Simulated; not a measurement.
## CH4F2NSi+: structure from calculated spectroscopic constants

These gas-phase data were calculated for one isomer of CH4F2NSi+ at B3LYP-D3(BJ)/def2-SVP (harmonic, unscaled wavenumbers; equilibrium rotational constants with average atomic masses):

- rotational constants: 6.013, 3.038, 2.359 GHz
- all wavenumbers above 1500 cm⁻¹: 3525, 3416, 3157, 2386, 1732, 1551

Candidates:

(1) `[NH2+]=C[SiH](F)F`, a singlet
(2) `C=[NH+][SiH](F)F`, a singlet
(3) `F[Si]1(F)C[NH2+]1`, a singlet

Question: Which candidate do the data belong to?

Answer: Candidate (1). 1 mode lies between 2750 and 3290 cm⁻¹, one for each C–H bond, while (2) has 2, (3) has 2.

The same quantities for all candidates:

|  | rotational constants (GHz) | wavenumbers above 1500 cm⁻¹ | E above the lowest, B3LYP-D3(BJ)/def2-SVP (kcal/mol) |
| --- | --- | --- | --- |
| (1) | 6.013, 3.038, 2.359 | 3525, 3416, 3157, 2386, 1732, 1551 | 10.2 |
| (2) | 6.009, 3.218, 2.429 | 3461, 3253, 3127, 2408, 1704 | 0.0 |
| (3) | 5.454, 3.834, 2.823 | 3521, 3439, 3226, 3129, 1556 | 18.1 |

Each candidate is one conformer. Programs: an electronic-structure code.

Timing: 6 timed runs behind this (inputs of 9 atoms) took 21 s to 1.9 min of wall time each (median 71 s), on one thread of Intel Xeon Platinum 8488C (Sapphire Rapids). The hosts were shared, so the times are rough. The program was a development build.
